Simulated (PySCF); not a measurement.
Members of one series of related molecules.

All values: PBE0/pcSseg-1 (PySCF) at GFN2-xTB geometries, gas phase, one conformer each.

**Question.** Rank by LUMO energy, highest first.
A. `CN[SiH2][Si@@H](O)C(C=C)=C`
B. `C=C(O[SiH3])[Si@@H](O)[SiH2]NC`
C. `C=C(C(N)=O)[Si@@H](O)[SiH2]NC`
D. `C=C(CC#N)[Si@@H](O)[SiH2]NC`
E. `C=C(C=O)[Si@@H](O)[SiH2]NC`
F. `[H]/N=C/C(=C)[Si@H](O)[SiH2]NC`

**Answer.** B (-0.57 eV), D (-0.81 eV), A (-1.01 eV), F (-1.29 eV), C (-1.47 eV), E (-2.17 eV).

**Question.** Rank by dipole moment, highest first.
A. `[CH2:1]=[CH:2][C:3](=[CH2:4])[Si@H:5]([OH:6])[SiH2:7][NH:8][CH3:9]` with C1–C2–C3–C4 41°, C2–C3–Si5–O6 47°, C3–Si5–O6–H 53°, C3–Si5–Si7–N8 78°, Si5–Si7–N8–C9 -177°
B. `[CH2:1]=[C:2]([CH2:3][OH:4])[Si@@H:5]([OH:6])[SiH2:7][NH:8][CH3:9]` with C1–C2–C3–O4 -170°, C2–C3–O4–H -178°, C1–C2–Si5–O6 -7°, C2–Si5–O6–H 66°, C2–Si5–Si7–N8 -133°
C. `[CH2:1]=[CH:2][Si@H:3]([OH:4])[SiH2:5][NH:6][CH3:7]` with C1–C2–Si3–O4 -152°, C2–Si3–O4–H -58°, C2–Si3–Si5–N6 -49°, Si3–Si5–N6–C7 179°
D. `[CH2:1]=[C:2]([O:3][SiH3:4])[Si@@H:5]([OH:6])[SiH2:7][NH:8][CH3:9]` with C1–C2–O3–Si4 1°, C1–C2–Si5–O6 121°, C2–Si5–O6–H 58°, C2–Si5–Si7–N8 -30°, Si5–Si7–N8–C9 176°
E. `[H]/[N:4]=[CH:3]/[C:2](=[CH2:1])[Si@H:5]([OH:6])[SiH2:7][NH:8][CH3:9]` with C1–C2–C3–N4 176°, C1–C2–Si5–O6 -3°, C2–Si5–O6–H -155°, C2–Si5–Si7–N8 150°, Si5–Si7–N8–C9 56°
F. `[CH2:1]=[C:2]([CH3:3])[Si@@H:4]([OH:5])[SiH2:6][NH:7][CH3:8]` with C1–C2–Si4–O5 -9°, C2–Si4–O5–H 67°, C2–Si4–Si6–N7 -32°, Si4–Si6–N7–C8 177°

**Answer.** D (2.73 D), F (2.50 D), B (2.10 D), C (1.73 D), A (1.24 D), E (0.72 D).

All values together:

| SMILES | change | formula | μ (D) | HOMO (eV) | LUMO (eV) | lowest IAO charge (e) | highest IAO charge (e) | lowest Hirshfeld charge (e) | highest Hirshfeld charge (e) |
| --- | --- | --- | --- | --- | --- | --- | --- | --- | --- |
| C=C[Si@H](O)[SiH2]NC | parent | C3H11NOSi2 | 1.73 | -6.61 | -0.59 | -0.791 (O) | +0.875 (Si) | -0.313 (O) | +0.333 (Si) |
| C=C(C)[Si@@H](O)[SiH2]NC | H on C replaced by CH3 | C4H13NOSi2 | 2.50 | -6.66 | -0.32 | -0.782 (O) | +0.865 (Si) | -0.303 (O) | +0.327 (Si) |
| C=C(O[SiH3])[Si@@H](O)[SiH2]NC | H on C replaced by OSiH3 | C3H13NO2Si3 | 2.73 | -6.54 | -0.57 | -0.786 (O) | +0.878 (Si) | -0.308 (O) | +0.388 (Si) |
| C=C(CC#N)[Si@@H](O)[SiH2]NC | H on C replaced by CH2CN | C5H12N2OSi2 | 2.04 | -6.52 | -0.81 | -0.793 (O) | +0.851 (Si) | -0.295 (O) | +0.324 (Si) |
| C=C(C(N)=O)[Si@@H](O)[SiH2]NC | H on C replaced by CONH2 | C4H12N2O2Si2 | 4.83 | -6.32 | -1.47 | -0.784 (O) | +0.875 (Si) | -0.308 (O) | +0.320 (Si) |
| C=C(C=O)[Si@@H](O)[SiH2]NC | H on C replaced by CHO | C4H11NO2Si2 | 2.78 | -6.58 | -2.17 | -0.808 (O) | +0.857 (Si) | -0.316 (O) | +0.325 (Si) |
| [H]/N=C/C(=C)[Si@H](O)[SiH2]NC | H on C replaced by CH=NH | C4H12N2OSi2 | 0.72 | -6.48 | -1.29 | -0.797 (O) | +0.845 (Si) | -0.305 (O) | +0.306 (Si) |
| C=C(OC)[Si@H](O)[SiH2]NC | H on C replaced by OCH3 | C4H13NO2Si2 | 1.35 | -6.45 | -0.03 | -0.801 (O) | +0.863 (Si) | -0.316 (O) | +0.325 (Si) |
| C=C(CO)[Si@@H](O)[SiH2]NC | H on C replaced by CH2OH | C4H13NO2Si2 | 2.10 | -6.38 | -0.24 | -0.787 (O) | +0.864 (Si) | -0.306 (O) | +0.307 (Si) |
| C=CC(=C)[Si@H](O)[SiH2]NC | H on C replaced by vinyl | C5H13NOSi2 | 1.24 | -6.60 | -1.01 | -0.797 (O) | +0.860 (Si) | -0.310 (O) | +0.328 (Si) |

Conformers: `[CH2:1]=[CH:2][Si@H:3]([OH:4])[SiH2:5][NH:6][CH3:7]` with C1–C2–Si3–O4 -152°, C2–Si3–O4–H -58°, C2–Si3–Si5–N6 -49°, Si3–Si5–N6–C7 179°; `[CH2:1]=[C:2]([CH3:3])[Si@@H:4]([OH:5])[SiH2:6][NH:7][CH3:8]` with C1–C2–Si4–O5 -9°, C2–Si4–O5–H 67°, C2–Si4–Si6–N7 -32°, Si4–Si6–N7–C8 177°; `[CH2:1]=[C:2]([O:3][SiH3:4])[Si@@H:5]([OH:6])[SiH2:7][NH:8][CH3:9]` with C1–C2–O3–Si4 1°, C1–C2–Si5–O6 121°, C2–Si5–O6–H 58°, C2–Si5–Si7–N8 -30°, Si5–Si7–N8–C9 176°; `[CH2:1]=[C:2]([CH2:3][C:4]#[N:5])[Si@@H:6]([OH:7])[SiH2:8][NH:9][CH3:10]` with C1–C2–C3–C4 118°, C1–C2–Si6–O7 155°, C2–Si6–O7–H 165°, C2–Si6–Si8–N9 -86°, Si6–Si8–N9–C10 -175°; `[CH2:1]=[C:2]([C:3]([NH2:4])=[O:5])[Si@@H:6]([OH:7])[SiH2:8][NH:9][CH3:10]` with C1–C2–C3–N4 32°, C2–C3–N4–H 179° and -1°, C1–C2–Si6–O7 105°, C2–Si6–O7–H 60°, C2–Si6–Si8–N9 -82°; `[CH2:1]=[C:2]([CH:3]=[O:4])[Si@@H:5]([OH:6])[SiH2:7][NH:8][CH3:9]` with C1–C2–C3–O4 180°, C1–C2–Si5–O6 -158°, C2–Si5–O6–H -30°, C2–Si5–Si7–N8 162°, Si5–Si7–N8–C9 53°; `[H]/[N:4]=[CH:3]/[C:2](=[CH2:1])[Si@H:5]([OH:6])[SiH2:7][NH:8][CH3:9]` with C1–C2–C3–N4 176°, C1–C2–Si5–O6 -3°, C2–Si5–O6–H -155°, C2–Si5–Si7–N8 150°, Si5–Si7–N8–C9 56°; `[CH2:1]=[C:2]([O:3][CH3:4])[Si@H:5]([OH:6])[SiH2:7][NH:8][CH3:9]` with C1–C2–O3–C4 -1°, C1–C2–Si5–O6 164°, C2–Si5–O6–H 29°, C2–Si5–Si7–N8 -149°, Si5–Si7–N8–C9 -55°; `[CH2:1]=[C:2]([CH2:3][OH:4])[Si@@H:5]([OH:6])[SiH2:7][NH:8][CH3:9]` with C1–C2–C3–O4 -170°, C2–C3–O4–H -178°, C1–C2–Si5–O6 -7°, C2–Si5–O6–H 66°, C2–Si5–Si7–N8 -133°; `[CH2:1]=[CH:2][C:3](=[CH2:4])[Si@H:5]([OH:6])[SiH2:7][NH:8][CH3:9]` with C1–C2–C3–C4 41°, C2–C3–Si5–O6 47°, C3–Si5–O6–H 53°, C3–Si5–Si7–N8 78°, Si5–Si7–N8–C9 -177°.

**Question.** Give the shifts from the parent, `C=C[Si@H](O)[SiH2]NC`.

**Answer.** 
```tsv
SMILES	change in μ (D)	change in HOMO (eV)	change in LUMO (eV)
C=C(C)[Si@@H](O)[SiH2]NC	+0.77	-0.05	+0.27
C=C(O[SiH3])[Si@@H](O)[SiH2]NC	+1.00	+0.07	+0.02
C=C(CC#N)[Si@@H](O)[SiH2]NC	+0.31	+0.09	-0.22
C=C(C(N)=O)[Si@@H](O)[SiH2]NC	+3.10	+0.29	-0.88
C=C(C=O)[Si@@H](O)[SiH2]NC	+1.05	+0.03	-1.58
[H]/N=C/C(=C)[Si@H](O)[SiH2]NC	-1.01	+0.13	-0.70
C=C(OC)[Si@H](O)[SiH2]NC	-0.38	+0.16	+0.56
C=C(CO)[Si@@H](O)[SiH2]NC	+0.37	+0.23	+0.35
C=CC(=C)[Si@H](O)[SiH2]NC	-0.49	+0.01	-0.42
```

Timing: 10 timed runs behind this (PBE0/pcSseg-1 NMR shielding; inputs of 18 to 22 atoms) took 33 s to 2.9 min of wall time each (median 1.7 min), on one thread of various Arm Neoverse and Intel Xeon processors. The hosts were shared with other jobs.
